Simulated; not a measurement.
`N/C=C\OC=O` + `[CH3][AlH2]` → `N/C=C/[CH2][AlH2]` + `O=CO`  (formal exchange of groups at a C–O bond)

Calculated with an electronic-structure code (gas phase, PBE0-D4/def2-TZVP geometries, no zero-point term in ΔE). CBS: MP2 limit from def2 TZ/QZ plus the TZ coupled-cluster correction, frozen cores. This one scheme is used for every species. Double bonds are as drawn, so ΔE can hold a change between cis and trans. DFT in def2-TZVPP. Each species was taken in one conformer, which may not be the lowest.

```
             level  ΔE (kJ/mol)
       LDA (SPW92)        -54.8
        r2SCAN0-D4        -51.5
             BHLYP        -31.4
SCS-MP2/def2-TZVPP        -45.8
```

(1) What does CCSD(T)/CBS give? (Estimate.)

Largest T1 diagnostic among the species: 0.016.

Results:

(1) Computed: -45.1 kJ/mol. The listed levels differ from it by -9.7, -6.4, 13.7, -0.7 kJ/mol.

From BLYP to BHLYP (50 % exact exchange), in def2-TZVPP and without D4, ΔE moves by −4.2 kJ/mol. In def2-TZVPP, CCSD(T) changes the Hartree–Fock value by −23.2 kJ/mol (the triples alone add −3.5 kJ/mol) and MP2 changes it by −32.2 kJ/mol.

CCSD(T)/CBS has its own doubt, a few kJ/mol and more with outer-core shells, so smaller differences from it don't rank the levels.

Wall-clock times of runs on species here (5 to 13 atoms): PBE0-D4/def2-TZVPP single point (4 runs), 1.2 to 2.9 s each; PBE0-D4/def2-TZVP vibrational analysis (4 runs), 36 s to 2.7 min each. They ran on 2 to 4 threads of AMD EPYC or Arm Neoverse V1 (where recorded). Some hosts were shared, so the times are rough. The program was a development build.
